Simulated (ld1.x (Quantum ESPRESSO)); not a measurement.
Values are calculated unless marked as measured or tabulated.
Pseudopotentials across the periodic table

Generated with ld1.x 7.5 (TM, RRKJ, ultrasoft, PAW), atompaw 4.2 or ONCVPSP 4.0.1. The cutoff is in Ry: for ld1.x and atompaw files where the sum of valence levels is converged to 10 mRy in a Bessel basis, for ONCV files where the hardest occupied wave has 1 mHa per electron of residual kinetic energy. The error is the largest all-electron minus pseudo excitation energy over each file’s own four to seven test configurations (ionisations up to +4, promotions, holes and added fractions of an electron), all of which were solved. The labels leave out finer settings (local radius, basis sizes, second energies), which also bear on the numbers. Spin-polarised tests are not counted. The rows are a selection from randomly drawn settings: files with unsolved tests, undetermined cutoffs or missed reference levels are left out.

A true bound ghost makes a file unfit for plane-wave use even where its test errors are small: the radial tests pick states by their node count and pass the ghost by.

| element | potential | cutoff (Ry) | largest error (meV) | bound ghosts |
| --- | --- | --- | --- | --- |
| Mg | TM, PBE, non-relativistic, rc 2.00/3.95/3.80 (spd), local d, core correction no, reference 3s2 3p0 | 6 | +112 | none |
| Cu | RRKJ, LDA (PZ), scalar-relativistic, rc 1.90/2.95/1.40 (spd), local s, core correction yes, reference 3d10 4s1 4p0 | 100 | -2825 | none |
| Kr | PAW, LDA (PZ), scalar-relativistic, rc 1.45/1.50/0.90 (spd), local smoothed, core correction yes, reference 3d10 4s2 4p5 | 200 | -357 | s |
| Hf | PAW, PBE, scalar-relativistic, rc 1.90/2.10/2.05/2.45 (spdf), local smoothed, core correction yes, reference 5s2 5p6 5d2 6s0 6p0 | 21 | -40 | none |
| W | TM, PBEsol, scalar-relativistic, rc 2.00/1.80/1.55 (spd), local smoothed, core correction yes, reference 5p6 5d4 6s2 6p0 | 40 | -75 | s |
| At | TM, LDA (PZ), scalar-relativistic, rc 1.64/1.60 (sp), local p, core correction yes, reference 6s2 6p3 | 55 | -26 | s |

(1) Fill in the row for Ag: TM, PBE, fully relativistic, rc 2.45/2.65/1.50 (spd), local s, core correction yes, reference 4d9.5 5s0 5p0.

(2) Fill in the row for Al: TM, LDA (PZ), scalar-relativistic, rc 1.55/2.55/1.95 (spd), local smoothed, core correction yes, reference 3s2 3p1.

(3) Fill in the row for Cd: ultrasoft, PBE, scalar-relativistic, rc 2.30/2.95/1.55 (spd), local smoothed, core correction no, reference 4d10 5s1.5 5p0.

Results:

(1) cutoff 70 Ry, largest error -511 meV, bound ghosts: none.

(2) cutoff 21 Ry, largest error +22 meV, bound ghosts: none.

(3) cutoff 50 Ry, largest error -290 meV, bound ghosts: none.

Cost: 9 timed runs behind this took 1.1 to 2.2 s of wall time each (median 1.5 s), on one thread (processor not recorded).
